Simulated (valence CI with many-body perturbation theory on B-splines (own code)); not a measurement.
The numbers below are computed, except where a source is named.
# Energy levels of Fl100+

Method: relativistic CI+MBPT: four valence electrons over a frozen Dirac-Fock core [Ne], a basis of 11 s, 11 p, 9 d, 7 f, 5 g, 2 h, 1 i functions for each j, with the one-electron correlation potential Σ1 (screened to all orders), the two-electron term Σ2, the three-electron term Σ3, Breit, model QED; selected single and double excitations, second order for the rest (own B-spline code, finite nucleus).

The last digits are not significant, and no measured levels were compared; by estimate large intervals hold to a few tenths of a per cent, small ones and those within an open d or f shell to about a per cent. The start configuration was taken from a lighter ion of the sequence.

Levels 1 to 45 of 79, with energies above the lowest level, (3s^2 3p1/2^2) J=0. "Leading %" is the weight of the configuration and term that name the level; weights of strongly mixed levels are sums over their largest components and can fall short. In the jj column 3d3/2^4 stands for four electrons in 3d with j = 3/2.

| No. | Configuration | Term | J | E (eV) | Leading % | Leading jj | g |
| --- | --- | --- | --- | --- | --- | --- | --- |
| 1 | 3s2.3p2 | 3P | 0 | 0.0 | 67 | 3s^2 3p1/2^2 (100 %) |  |
| 2 | 3s2.3p2 | 3P | 1 | 3308.5 | 100 | 3s^2 3p1/2 3p3/2 (100 %) | 1.470 |
| 3 | 3s2.3p2 | 1D | 2 | 3321.2 | 66 | 3s^2 3p1/2 3p3/2 (100 %) | 1.127 |
| 4 | 3s.3p3 | 3P° | 2 | 3641.7 | 48 | 3s 3p1/2^2 3p3/2 (97 %) | 1.452 |
| 5 | 3s.3p3 | 1P° | 1 | 3679.1 | 24 | 3s 3p1/2^2 3p3/2 (73 %) | 1.035 |
| 6 | 3s2.3p.3d | 3F° | 2 | 3689.5 | 73 | 3s^2 3p1/2 3d3/2 (98 %) | 0.740 |
| 7 | 3s2.3p.3d | 3D° | 1 | 3785.9 | 37 | 3s^2 3p1/2 3d3/2 (73 %) | 0.893 |
| 8 | 3s.3p2.3d | 3D | 1 | 4032.8 | 49 | 3s 3p1/2^2 3d3/2 (100 %) | 0.459 |
| 9 | 3s.3p2.3d | 3D | 2 | 4047.2 | 30 | 3s 3p1/2^2 3d3/2 (100 %) | 1.069 |
| 10 | 3s2.3p.3d | 3P° | 2 | 4316.5 | 48 | 3s^2 3p1/2 3d5/2 (100 %) | 1.260 |
| 11 | 3s2.3p.3d | 3F° | 3 | 4321.8 | 46 | 3s^2 3p1/2 3d5/2 (100 %) | 1.075 |
| 12 | 3s.3p2.3d | 3D | 3 | 4651.0 | 40 | 3s 3p1/2^2 3d5/2 (100 %) | 1.302 |
| 13 | 3s.3p2.3d | 3D | 2 | 4678.8 | 27 | 3s 3p1/2^2 3d5/2 (100 %) | 1.029 |
| 14 | 3s2.3p2 | 3P | 2 | 6649.7 | 66 | 3s^2 3p3/2^2 (99 %) | 1.296 |
| 15 | 3s2.3p2 | 1S | 0 | 6685.1 | 66 | 3s^2 3p3/2^2 (99 %) |  |
| 16 | 3s.3p3 | 3D° | 2 | 6929.0 | 50 | 3s 3p1/2 3p3/2^2 (94 %) | 1.491 |
| 17 | 3s.3p3 | 3D° | 3 | 6963.5 | 96 | 3s 3p1/2 3p3/2^2 (96 %) | 1.284 |
| 18 | 3s.3p3 | 3P° | 0 | 6976.7 | 79 | 3s 3p1/2 3p3/2^2 (79 %) |  |
| 19 | 3s.3p3 | 1D° | 2 | 6998.9 | 48 | 3s 3p1/2 3p3/2^2 (63 %) | 1.097 |
| 20 | 3s.3p3 | 3P° | 1 | 7004.9 | 23 | 3s 3p1/2 3p3/2^2 (70 %) | 1.221 |
| 21 | 3s.3p3 | 3P° | 1 | 7030.7 | 36 | 3s 3p1/2 3p3/2^2 (99 %) | 1.294 |
| 22 | 3s2.3p.3d | 3F° | 3 | 7069.7 | 50 | 3s^2 3p3/2 3d3/2 (96 %) | 1.044 |
| 23 | 3s2.3p.3d | 3P° | 1 | 7091.1 | 38 | 3s^2 3p3/2 3d3/2 (70 %) | 1.110 |
| 24 | 3s2.3p.3d | 3P° | 0 | 7091.5 | 79 | 3s^2 3p3/2 3d3/2 (79 %) |  |
| 25 | 3s2.3p.3d | 3D° | 2 | 7092.7 | 31 | 3s^2 3p3/2 3d3/2 (57 %) | 1.031 |
| 26 | 3s.3p2.3d | 5F | 2 | 7291.1 | 36 | 3s 3p1/2 3p3/2 3d3/2 (88 %) | 1.065 |
| 27 | 3s.3p2.3d | 5D | 0 | 7300.1 | 77 | 3s 3p1/2 3p3/2 3d3/2 (97 %) |  |
| 28 | 3s.3p2.3d | 5D | 1 | 7303.3 | 47 | 3s 3p1/2 3p3/2 3d3/2 (100 %) | 1.060 |
| 29 | 3s.3p2.3d | 5F | 3 | 7313.1 | 38 | 3s 3p1/2 3p3/2 3d3/2 (100 %) | 1.081 |
| 30 | 3s.3p2.3d | 3G | 4 | 7343.4 | 34 | 3s 3p1/2 3p3/2 3d3/2 (99 %) | 1.101 |
| 31 | 3p4 | 3P | 2 | 7344.2 | 34 | 3p1/2^2 3p3/2^2 (52 %) | 1.240 |
| 32 | 3s.3p2.3d | 3F | 2 | 7365.9 | 50 | 3s 3p1/2 3p3/2 3d3/2 (85 %) | 0.892 |
| 33 | 3p4 | 1S | 0 | 7372.5 | 38 | 3p1/2^2 3p3/2^2 (58 %) |  |
| 34 | 3s.3p2.3d | 1F | 3 | 7383.7 | 28 | 3s 3p1/2 3p3/2 3d3/2 (100 %) | 1.019 |
| 35 | 3s.3p2.3d | 3D | 1 | 7394.6 | 32 | 3s 3p1/2 3p3/2 3d3/2 (100 %) | 0.936 |
| 36 | 3s.3p2.3d | 3F | 3 | 7397.5 | 26 | 3s 3p1/2 3p3/2 3d3/2 (100 %) | 1.111 |
| 37 | 3s.3p2.3d | 3D | 1 | 7400.0 | 30 | 3s 3p1/2 3p3/2 3d3/2 (100 %) | 1.404 |
| 38 | 3s.3p2.3d | 3D | 2 | 7409.4 | 18 | 3s 3p1/2 3p3/2 3d3/2 (83 %) | 1.220 |
| 39 | 3s2.3d2 | 3F | 2 | 7446.4 | 20 | 3s 3p1/2 3p3/2 3d3/2 (53 %) | 0.985 |
| 40 | 3s.3p2.3d | 3D | 1 | 7454.3 | 34 | 3s 3p1/2 3p3/2 3d3/2 (100 %) | 0.996 |
| 41 | 3s2.3d2 | 3P | 0 | 7461.5 | 22 | 3s^2 3d3/2^2 (35 %) |  |
| 42 | 3s2.3d2 | 3F | 2 | 7518.2 | 36 | 3s^2 3d3/2^2 (52 %) | 0.868 |
| 43 | 3s2.3d2 | 3P | 0 | 7563.4 | 37 | 3s^2 3d3/2^2 (59 %) |  |
| 44 | 3s2.3p.3d | 3F° | 4 | 7618.7 | 99 | 3s^2 3p3/2 3d5/2 (99 %) | 1.216 |
| 45 | 3s2.3p.3d | 1D° | 2 | 7638.0 | 45 | 3s^2 3p3/2 3d5/2 (99 %) | 1.184 |

The ionisation energy to 3s2.3p 2P°_1/2 of the next ion comes out as 20344 eV. All 79 levels together are meant to be complete up to 8260.5 eV.

Timing: the calculation behind this needed 3.3 min of wall time on one thread of Arm Neoverse V2. The host was shared with other jobs, which can slow a run.
